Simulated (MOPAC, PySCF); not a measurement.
[Ti(F)(CH3)3], neutral singlet in the gas phase. 

Z-matrix (Å, degrees):
```
Ti
F 1 1.7532
C 1 2.0649 2 110.51
H 3 1.1122 1 110.88 2 54.26
H 3 1.1128 4 109.03 1 121.11
H 3 1.1133 4 109.26 5 119.20
C 1 2.0659 2 111.24 3 119.97
H 7 1.1122 1 111.16 2 52.93
H 7 1.1128 8 109.04 1 121.66
H 7 1.1136 8 109.16 9 119.05
C 1 2.0661 2 111.30 3 -119.94
H 11 1.1121 1 111.26 2 54.24
H 11 1.1129 12 109.03 1 121.64
H 11 1.1136 12 109.17 13 119.01
```
Charge 0, spin multiplicity 1.

All levels are single points at this geometry (BP86-D3(BJ)/def2-SVP); Pople sets use spherical d functions. Orbital energies aren't observables, and empty levels follow the basis.

```csv
level,HOMO (eV),LUMO (eV),gap (eV),dipole (D),"vertical IE, Delta-SCF (eV)"
B3LYP-D3(BJ)/def2-TZVP in PySCF,-7.66,-2.06,5.61,1.46,–
TPSSh-D3(BJ)/def2-TZVP in PySCF,-7.13,-2.36,4.76,1.35,–
B3LYP/3-21G in PySCF,-7.42,-1.65,5.78,1.11,–
B3LYP/6-311+G** (LANL2DZ on Ti) in PySCF,-7.83,-2.28,5.55,1.69,–
B3LYP/6-31G* (LANL2DZ on Ti) in PySCF,-7.55,-1.96,5.59,1.47,9.68
B3LYP/LANL2DZ in PySCF,-7.71,-2.09,5.62,1.92,–
M06-2X/6-31G* (LANL2DZ on Ti) in PySCF,-9.16,-0.82,8.34,1.68,–
PBE/6-31G* (LANL2DZ on Ti) in PySCF,-6.32,-2.82,3.51,1.31,–
SVWN5/6-31G* (LANL2DZ on Ti) in PySCF,-6.39,-3.01,3.38,1.42,–
HF/3-21G in PySCF,-11.30,1.90,13.20,1.47,–
HF/6-31G* (LANL2DZ on Ti) in PySCF,-11.30,1.19,12.49,1.63,9.09
HF/STO-3G in PySCF,-9.35,7.37,16.72,0.26,–
PM7 in MOPAC,-9.80,-1.16,8.64,2.20,–
```
